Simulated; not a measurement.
Two members of one family (Series CuX(C2H4)), computed with an electronic-structure code in the gas phase. The two geometries come from different levels. Binding counts from free atoms in the multiplicity of their measured ground term, without zero-point energy. Names give formal oxidation states. A dash marks a value that wasn't run or was left out as unsound. The structures are stationary points that may keep the symmetry of their start.

First: Cu(C2H4)(CN) (singlet, charge 0, r2SCAN-D4/def2-SVP geometry).

```xyz
9

Cu    0.761    0.003    0.178
C    -1.003    0.498   -0.732
C    -1.222   -0.491    0.194
H    -1.156    1.555   -0.483
H    -0.845    0.263   -1.791
H    -1.246   -1.548   -0.096
H    -1.557   -0.255    1.212
C     2.566   -0.008    0.619
N     3.702   -0.017    0.898
```

```tsv
level	HOMO (eV)	LUMO (eV)	gap (eV)	vertical IE (eV)	vertical triplet (eV)	binding per atom (eV)
PBE-D4/def2-TZVP	-6.59	-3.45	3.14	9.86	3.65	4.37
revPBE-D4/def2-TZVP	-6.49	-3.35	3.14	–	–	4.24
PBE0-D4/def2-SVP	-7.85	-2.35	5.50	–	–	4.29
PBE0-D4/def2-TZVP	-8.05	-2.53	5.51	10.06	3.51	4.22
CAM-B3LYP-D4/def2-TZVP	-9.51	-1.45	8.06	–	–	4.21
```

Metal–donor distances: 3 × C 1.86 to 2.05 Å.

Second: Cu(C2H4)(OH) (singlet, charge 0, PBE0-D4/def2-SVP geometry).

| atom | x (Å) | y (Å) | z (Å) |
| --- | --- | --- | --- |
| Cu1 | -0.202 | -0.596 | 0.612 |
| C2 | -0.377 | 1.019 | -0.581 |
| C3 | 0.918 | 0.551 | -0.609 |
| H4 | -1.095 | 0.752 | -1.365 |
| H5 | -0.666 | 1.847 | 0.075 |
| H6 | 1.695 | 0.993 | 0.023 |
| H7 | 1.269 | -0.102 | -1.417 |
| O8 | -0.618 | -1.820 | 1.825 |
| H9 | -0.925 | -2.645 | 1.437 |

Q: What does the change do? Estimate second minus first.

A: 
```json
{"level": "PBE-D4/def2-TZVP", "Δ HOMO (eV)": "1.05", "Δ LUMO (eV)": "1.03", "Δ gap (eV)": "-0.02", "Δ vertical IE (eV)": "-0.85", "Δ vertical triplet (eV)": "-0.08", "Δ binding per atom (eV)": "-0.51"}
{"level": "revPBE-D4/def2-TZVP", "Δ HOMO (eV)": "1.04", "Δ LUMO (eV)": "1.03", "Δ gap (eV)": "-0.01", "Δ vertical IE (eV)": "–", "Δ vertical triplet (eV)": "–", "Δ binding per atom (eV)": "-0.49"}
{"level": "PBE0-D4/def2-SVP", "Δ HOMO (eV)": "1.61", "Δ LUMO (eV)": "1.04", "Δ gap (eV)": "-0.57", "Δ vertical IE (eV)": "–", "Δ vertical triplet (eV)": "–", "Δ binding per atom (eV)": "-0.51"}
{"level": "PBE0-D4/def2-TZVP", "Δ HOMO (eV)": "1.30", "Δ LUMO (eV)": "0.99", "Δ gap (eV)": "-0.31", "Δ vertical IE (eV)": "-1.20", "Δ vertical triplet (eV)": "-0.26", "Δ binding per atom (eV)": "-0.49"}
{"level": "CAM-B3LYP-D4/def2-TZVP", "Δ HOMO (eV)": "1.36", "Δ LUMO (eV)": "0.98", "Δ gap (eV)": "-0.37", "Δ vertical IE (eV)": "–", "Δ vertical triplet (eV)": "–", "Δ binding per atom (eV)": "-0.47"}
```

Metal–donor distances: 2 × C 2.02 Å, 1 × O 1.77 Å.

Wall-clock times with 9 atoms in the input: PBE0-D4/def2-SVP single point (2 runs), 1.1 to 2 s each; revPBE-D4/def2-TZVP single point (2 runs), 1.4 to 2.4 s each; CAM-B3LYP-D4/def2-TZVP single point (2 runs), 2.4 to 3.8 s each; PBE-D4/def2-TZVP single point (6 runs), 1.8 to 9.5 s each; PBE0-D4/def2-TZVP single point (6 runs), 2 to 18 s each; r2SCAN-D4/def2-SVP relaxation, 15 s; PBE0-D4/def2-SVP relaxation, 16 s. They ran on 4 threads of Arm Neoverse N1 or Arm Neoverse V2. Launch command: `dft run in.yaml --threads 4 --pin off --events-out ev --progress --plain --max-ram 3916MiB`. The times give a sense of scale, and aren't a controlled comparison. The hosts were shared, so the times are rough. The program was a development build.
